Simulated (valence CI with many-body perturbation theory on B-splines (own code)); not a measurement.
Which ion has this spectrum?

A relativistic CI+MBPT calculation for an atom or ion with 34 electrons gives these levels (eV):

```csv
J,Parity,E,g
2,even,0.00,1.33
0,even,14.66,
2,odd,270.34,1.05
0,odd,275.41,
1,odd,276.97,1.08
3,odd,277.28,1.07
4,odd,394.93,1.24
2,odd,402.97,1.22
3,odd,418.99,1.21
1,odd,425.71,1.07
2,even,546.12,0.77
0,even,561.81,
1,even,640.42,1.49
2,even,646.50,1.15
```

The energies are calculated, and their last digits are not significant.

Problem. Which is it?
A. Hs74+
B. Db71+
C. No68+
D. Rf70+

Solution. B. Db71+, ground level (4s^2 4p1/2^2 4p3/2^2) J=2.

The run behind this took 11 min of wall time on one thread of Intel Xeon at 2.3 GHz. The host was shared with other jobs.
